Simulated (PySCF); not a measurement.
# Two-photon absorption: tert-butylbenzene, C₁₀H₁₄

Cartesian coordinates in Å; atom numbers follow the order of the lines, from 1:
```xyz
24

C    -1.932   -1.163   -0.816
C    -1.346    0.034   -0.052
C    -1.562    1.319   -0.865
C    -2.094    0.171    1.274
C     0.155   -0.186    0.153
C     0.747   -0.250    1.419
C     2.120   -0.452    1.569
C     2.937   -0.594    0.452
C     2.365   -0.533   -0.819
C     0.996   -0.332   -0.962
H    -1.466   -1.284   -1.805
H    -1.779   -2.098   -0.257
H    -3.014   -1.028   -0.970
H    -1.139    2.190   -0.341
H    -2.637    1.500   -1.020
H    -1.087    1.260   -1.855
H    -3.167    0.328    1.081
H    -1.734    1.031    1.860
H    -1.998   -0.733    1.894
H     0.134   -0.143    2.315
H     2.550   -0.497    2.572
H     4.012   -0.751    0.568
H     2.991   -0.642   -1.708
H     0.573   -0.288   -1.968
```

The calculation used PySCF, TDDFT CAM-B3LYP/def2-SVPD excited states, vertical, gas phase. Geometry: PBE0-D3(BJ)/def2-SVP.

Problem. How strongly do the lowest singlets absorb one photon, and two photons of half the energy?

Solution. δ for parallel linear polarisation; σ at the peak of a Lorentzian of half width 0.1 eV, single beam; Ω is circular over linear.
```tsv
state	E (eV)	f	photon λ (nm)	δ (au)	σ (GM)	Ω	main
S1	5.43	0.001	457	0.94	0.01	1.25	HOMO→LUMO 0.34, HOMO−1→LUMO+1 0.23
S2	6.09	0.019	407	4.52	0.06	0.80	HOMO→LUMO+1 0.33, HOMO→LUMO 0.30
S3	6.90	0.000	359	34.9	0.61	1.50	HOMO→LUMO+2 0.77, HOMO→LUMO+3 0.18
S4	6.99	0.610	355	1	0.02	1.23	HOMO−1→LUMO+1 0.55, HOMO→LUMO 0.29
S5	7.01	0.693	354	1.4	0.03	1.20	HOMO−1→LUMO 0.45, HOMO→LUMO+1 0.40
S6	7.09	0.000	350	37.4	0.69	1.50	HOMO−1→LUMO+2 0.71, HOMO−1→LUMO+3 0.23
```

Among these, the strongest one-photon state is S5, the strongest two-photon state S6, with a dipole change of 0.4 D (relaxed, norm of the difference vector).

The PySCF run behind this (24 atoms in its input) took 1.9 min on one thread of AMD EPYC 7R43. The host was shared with other jobs, which can slow a run.
